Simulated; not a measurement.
Reactions of CH8AlFSi2 (`[CH3][AlH][SiH](F)[SiH3]`).

Gas-phase electronic energies from the program, PBE0-D4/def2-TZVP geometries. CBS: MP2 limit from def2 TZ/QZ plus the TZ coupled-cluster correction, frozen cores. This one scheme is used for every species. DFT in def2-TZVPP. For Ga outer-core shells are correlated without core-valence functions, which leaves a few kJ/mol of doubt a bond. Scalar relativity is left out up to krypton. Each species was taken in one conformer, which may not be the lowest.

| reaction | CCSD(T)/CBS(def2) (kcal/mol) |
| --- | --- |
| `[CH3][AlH][SiH](F)[SiH3]` + `NBO` → `[CH3][AlH][O]BN` + `F[SiH2][SiH3]` | ? |
| `[CH3][AlH][SiH](F)[SiH3]` + CH₃NH₂ → `CN[SiH3]` + `[CH3][AlH][SiH2]F` | -10.0 |
| `[CH3][AlH][SiH](F)[SiH3]` + H₂O → `[CH3][AlH][SiH](O)F` + SiH₄ | -23.9 |
| `[CH3][AlH][SiH](F)[SiH3]` + `[OH][GaH][SH]` → `[SiH3][O][GaH][SH]` + `[CH3][AlH][SiH2]F` | -24.1 |
| `[CH3][AlH][SiH](F)[SiH3]` + CH₃SH → `CS[SiH](F)[SiH3]` + `[CH3][AlH2]` | -16.3 |
| `[CH3][AlH][SiH](F)[SiH3]` + `O[SiH3]` → `F[SiH]([SiH3])O[SiH3]` + `[CH3][AlH2]` | -29.9 |
| `[CH3][AlH][SiH](F)[SiH3]` + H₂ → `[CH3][AlH][SiH2]F` + SiH₄ | -4.3 |
| `[CH3][AlH][SiH](F)[SiH3]` + `BC(=C)[SiH2]C` → `B[C](=C)[AlH][CH3]` + `C[SiH2][SiH](F)[SiH3]` | -0.1 |
| `[CH3][AlH][SiH](F)[SiH3]` → `F[CH2][Al]([SiH3])[SiH3]` | ? |
| `[CH3][AlH][SiH](F)[SiH3]` + `BOCO` → `[CH3][AlH][SiH](O)F` + `BOC[SiH3]` | ? |

**Question.** Fill in the missing values. (Best estimate.)

**Answer.** The calculation gave: `[CH3][AlH][SiH](F)[SiH3]` + `NBO` → `[CH3][AlH][O]BN` + `F[SiH2][SiH3]`: -34.8 kcal/mol; `[CH3][AlH][SiH](F)[SiH3]` → `F[CH2][Al]([SiH3])[SiH3]`: +54.4 kcal/mol; `[CH3][AlH][SiH](F)[SiH3]` + `BOCO` → `[CH3][AlH][SiH](O)F` + `BOC[SiH3]`: -32.9 kcal/mol.

Largest T1 diagnostic: 0.014, for `[OH][GaH][SH]`.

Wall-clock times of runs on species here (2 to 14 atoms): PBE0-D4/def2-TZVPP single point (24 runs), 0.05 to 8 s each on 2 to 4 threads, plus one NVIDIA H100 GPU for one of the runs; PBE0-D4/def2-TZVP vibrational analysis (19 runs), 0.15 s to 5.9 min each on 2 to 4 threads, plus one NVIDIA H100 GPU for one of the runs. They ran on various AMD EPYC, Arm Neoverse and Intel Xeon processors (where recorded). Some hosts and some GPUs were shared, and the program was a development build.
